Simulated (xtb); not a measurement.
xtb input (GFN2-xTB):

```bash
xtb mol.xyz --gfn 2 --sp --chrg 0 --uhf 1
```
mol.xyz:
```
8

Br     1.41716673    -0.36889628     0.18116715
C     -0.33473861     0.22007788    -0.06385451
C     -0.83817526     1.46128314    -0.30409569
C     -2.23530051     1.22827192    -0.38816669
C     -2.50754714    -0.07440701    -0.20535820
O     -1.30366147    -0.72411338     0.00182833
H     -0.28793994     2.37909903    -0.40185703
H     -3.38903451    -0.68617769    -0.18476930
```

End of the output:

```
         :::::::::::::::::::::::::::::::::::::::::::::::::::::
         ::                     SUMMARY                     ::
         :::::::::::::::::::::::::::::::::::::::::::::::::::::
         :: total energy             -17.598964456786 Eh    ::
         :: gradient norm              0.026165511712 Eh/a0 ::
         :: HOMO-LUMO gap              3.549798661293 eV    ::
         ::.................................................::
         :: SCC energy               -17.780058131072 Eh    ::
         :: -> isotropic ES            0.011479417718 Eh    ::
         :: -> anisotropic ES         -0.000407566093 Eh    ::
         :: -> anisotropic XC          0.001893232215 Eh    ::
         :: -> dispersion             -0.006031355433 Eh    ::
         :: repulsion energy           0.181093674286 Eh    ::
         :: add. restraining           0.000000000000 Eh    ::
         :: total charge              -0.000000000000 e     ::
         :::::::::::::::::::::::::::::::::::::::::::::::::::::

           -------------------------------------------------
          |                Property Printout                |
           -------------------------------------------------

    * Orbital Energies and Occupations

         #    Occupation            Energy/Eh            Energy/eV
      -------------------------------------------------------------
         1        2.0000           -0.8575785             -23.3359
       ...           ...                  ...                  ...
         4        2.0000           -0.6858773             -18.6637
         5        2.0000           -0.6200574             -16.8726
         6        2.0000           -0.5961542             -16.2222
         7        2.0000           -0.5954702             -16.2036
         8        2.0000           -0.5765173             -15.6878
         9        2.0000           -0.5255402             -14.3007
        10        2.0000           -0.5089555             -13.8494
        11        2.0000           -0.4978851             -13.5481
        12        2.0000           -0.4667398             -12.7006
        13        2.0000           -0.4535176             -12.3408
        14        2.0000           -0.4373724             -11.9015
        15        2.0000           -0.4103732             -11.1668
        16        1.0000           -0.3831763             -10.4268 (HOMO)
        17                         -0.2527236              -6.8770 (LUMO)
        18                         -0.2187025              -5.9512
        19                         -0.1915527              -5.2124
        20                         -0.0064316              -0.1750
        21                          0.0166596               0.4533
        22                          0.0185352               0.5044
        23                          0.0625265               1.7014
        24                          0.0756218               2.0578
        25                          0.1095045               2.9798
        26                          0.1174230               3.1952
        27                          0.2477104               6.7405
       ...                                ...                  ...
        31                          0.6455271              17.5657
      -------------------------------------------------------------
                  HL-Gap            0.1304527 Eh            3.5498 eV
             Fermi-level           -0.3573623 Eh           -9.7243 eV

     #   Z          covCN         q      C6AA      α(0)
     1  35 Br       0.989    -0.099   187.728    22.092
     2   6 C        3.070     0.186    23.967     8.027
     3   6 C        3.002    -0.057    29.413     8.896
     4   6 C        2.149    -0.055    32.178     9.170
     5   6 C        2.978     0.072    26.385     8.426
     6   8 O        1.766    -0.194    17.223     5.604
     7   1 H        0.926     0.072     2.069     2.249
     8   1 H        0.926     0.076     2.023     2.224

 Mol. C6AA /au·bohr⁶  :       1744.937755
 Mol. C8AA /au·bohr⁸  :      62919.026761
 Mol. α(0) /au        :         66.688747

Wiberg/Mayer (AO) data.
largest (>0.10) Wiberg bond orders for each atom

 ---------------------------------------------------------------------------
     #   Z sym  total        # sym  WBO       # sym  WBO       # sym  WBO
 ---------------------------------------------------------------------------
     1  35 Br   1.202 --     2 C    1.008
     2   6 C    3.880 --     3 C    1.548     6 O    1.122     1 Br   1.008
                             5 C    0.136
     3   6 C    3.973 --     2 C    1.548     4 C    1.287     7 H    0.969
     4   6 C    3.173 --     5 C    1.665     3 C    1.287     6 O    0.104
     5   6 C    3.890 --     4 C    1.665     6 O    1.063     8 H    0.964
                             2 C    0.136
     6   8 O    2.421 --     2 C    1.122     5 C    1.063     4 C    0.104
     7   1 H    0.995 --     3 C    0.969
     8   1 H    0.994 --     5 C    0.964
 ---------------------------------------------------------------------------

Topologies differ in total number of bonds
Writing topology from bond orders to xtbtopo.mol

molecular dipole:
                 x           y           z       tot (Debye)
 q only:       -0.449       0.339      -0.093
   full:       -0.904       0.329      -0.130       2.468
molecular quadrupole (traceless):
                xx          xy          yy          xz          yz          zz
 q only:        1.577       1.160      -0.445       0.051      -0.009      -1.133
  q+dip:       -2.045       4.137       2.121      -0.833       0.022      -0.075
   full:       -1.253       3.164       0.795      -0.658       0.235       0.458

           -------------------------------------------------
          | TOTAL ENERGY              -17.598964456786 Eh   |
          | GRADIENT NORM               0.026165511712 Eh/α |
          | HOMO-LUMO GAP               3.549798661293 eV   |
           -------------------------------------------------

------------------------------------------------------------------------
------------------------------------------------------------------------
Note: The following floating-point exceptions are signalling: IEEE_UNDERFLOW_FLAG IEEE_DENORMAL
normal termination of xtb
 total:
 SCF:
```
